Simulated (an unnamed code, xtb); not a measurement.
Isomers of C3H6BrClSi in order of energy

5 gas-phase structures of C3H6BrClSi, from a drawn sample of its isomers (lower ones may exist). Each was relaxed with GFN2-xTB; where two conformers were screened, the lower at r2SCAN-D4/def2-SVP is listed:

A. `Cl[Si@@H]1CC[C@H]1Br`, a singlet
B. `Cl[C@@H]1CC[Si@@H]1Br`, a singlet
C. `Cl[Si]1(Br)CCC1`, a singlet
D. `Cl[SiH2]/C=C/CBr`, a singlet
E. `C/C(=C/Br)[SiH2]Cl`, a singlet

Question: Which do you expect lowest at r2SCAN-D4/def2-SVP, and how would the others follow?

Answer: Calculated order at r2SCAN-D4/def2-SVP: C (0.000), A (1.609), B (1.754), E (1.846), D (1.866) eV. Less than 1 kcal/mol parts E and D, so the order within that pair means little.

Energies above the lowest of each column, in eV; the last columns are at B3LYP/def2-SVP geometries and were run for some of them only (a dash: not run or not comparable):

| structure | GFN2-xTB | HF/STO-3G | r2SCAN-D4/def2-SVP | B3LYP/def2-SVP | CCSD(T)/def2-SVP + ΔMP2/def2-TZVPP |
| --- | --- | --- | --- | --- | --- |
| C | 0.000 | 0.000 | 0.000 | 0.000 | 0.000 |
| A | 1.136 | 1.494 | 1.609 | 1.531 | 1.551 |
| B | 1.110 | 1.628 | 1.754 | 1.724 | 1.731 |
| E | 1.093 | 2.384 | 1.846 | – | – |
| D | 1.279 | 2.491 | 1.866 | – | – |

Every level run on C puts it lowest or level with the lowest. Flexible structures stand in one conformer each, not always the lowest. Frequencies (GFN2-xTB) were run for A, B, C alone. ΔMP2 is the change of the MP2 energy from the smaller to the larger basis.

Over these structures GFN2-xTB departs from r2SCAN-D4/def2-SVP by 0.204 eV on average once a common shift is removed. The r2SCAN-D4/def2-SVP energy: about 2.3 s on a shared host (unnamed code).

Hardware for the timed runs behind this: 4 threads of Arm Neoverse V1. The machines were shared, and the unnamed code was a development build.
